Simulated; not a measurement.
Input: A basis named .json is the Basis Set Exchange file of that set.

Input:
```yaml
crystal:
  periodic: [false, false, false]
  atoms:
    - {symbol: I, position_ang: [-0.00000000, -0.00000000, -1.66521061]}
    - {symbol: I, position_ang: [0.00000000, 0.00000000, 1.66521061]}
basis:
  gaussian:
    orbitals: def2-QZVPP.json
    fitting: {mean_field: def2-universal-jkfit, correlation: def2-QZVPP-RIFIT.json}
total_charge: -1
magnetization: {spin_polarized: true, initial_magnetization: 1}
correlation: {method: mp2, electrons: outside_noble_gas}
```

Task: What final total energy does it print?

Result: -593.74314 Eh (RI-MP2/def2-QZVPP). The basis has 164 functions.
